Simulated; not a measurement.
Consider the formal hydrolysis of a C–S bond: `SC[O][SnH3]` + H₂O → `OC[O][SnH3]` + H₂S.

Calculated with an electronic-structure code (gas phase, PBE0-D4/def2-TZVP geometries, no zero-point term in ΔE). CCSD(T)/CBS is the MP2 limit (def2-TZVPP, def2-QZVPP) plus CCSD(T) − MP2 in def2-TZVPP, frozen cores. This one scheme is used for every species. def2 core potentials past Kr. For Sn outer-core shells are correlated without core-valence functions, which leaves a few kJ/mol of doubt a bond. One conformer a species, not always the lowest.

| species | HF/def2-QZVPP energy (Eh) |
| --- | --- |
| `SC[O][SnH3]` | -727.16239 |
| H₂O | -76.06663 |
| `OC[O][SnH3]` | -404.50910 |
| H₂S | -398.71944 |

Work out ΔE.

ΔE = (-404.50910) + (-398.71944) − (-727.16239) − (-76.06663) = 0.00048 Eh = +0.01 eV. CCSD(T)/CBS gives +0.30 eV.

Largest T1 diagnostic among the species: 0.014.

The D4 term adds +0.09 eV with B3LYP and +0.05 eV with PBE0; it sums over pairs of atoms, weighted by their polarisabilities, and B3LYP, whose exchange is more repulsive, gets the larger term. In def2-TZVPP, CCSD(T) changes the Hartree–Fock value by +0.21 eV (the triples alone add +0.04 eV) and MP2 changes it by +0.30 eV.

B3LYP here is the variant with VWN-RPA as its local correlation; programs differ in this.

Wall times of runs on species here (3 to 10 atoms): PBE0-D4/def2-TZVPP single point (4 runs), 0.2 to 2.9 s each; CCSD(T)/def2-TZVPP single point (4 runs), 0.3 s to 2.9 min each. They ran on 2 to 4 threads of Arm Neoverse V1 or Intel Xeon Platinum 8581C (where recorded). Some hosts were shared with other jobs. The program was a development build.
